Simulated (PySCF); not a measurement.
SMILES C[CH](C)[In]([F])[CH](C)C (C₆H₁₄FIn) (GFN2-xTB optimised geometry):

```
22

In     0.040    -0.609     0.000
F     -0.469    -2.565    -0.096
C     -2.001     0.557     0.000
C     -1.784     2.031     0.266
C     -2.900    -0.121     1.011
H     -2.378     0.395    -1.013
H     -2.736     2.565     0.214
H     -1.364     2.191     1.260
H     -1.110     2.468    -0.471
H     -2.926    -1.197     0.828
H     -3.920     0.264     0.937
H     -2.543     0.051     2.028
C      2.388    -0.609     0.000
C      2.830    -1.213    -1.314
C      2.832    -1.424     1.194
H      2.704     0.432     0.087
H      3.919    -1.307    -1.345
H      2.401    -2.209    -1.433
H      2.514    -0.594    -2.157
H      2.524    -0.951     2.129
H      3.920    -1.528     1.204
H      2.396    -2.423     1.149
```

Level of theory: PBE0/def2-SVP, def2 effective core potentials past Kr (PySCF).

**Question.** What are the frontier orbital energies and the dipole moment?

**Answer.** HOMO-2 -8.82 eV, HOMO-1 -7.83 eV, HOMO -6.26 eV, LUMO -1.13 eV, LUMO+1 -0.95 eV; dipole moment 3.51 D.

On the same geometry PBE/def2-SVP, def2 effective core potentials past Kr in PySCF 2.14.0 gives HOMO-2 -6.87 eV, HOMO-1 -6.51 eV, HOMO -5.23 eV, LUMO -1.86 eV, LUMO+1 -1.68 eV; dipole moment 3.24 D.
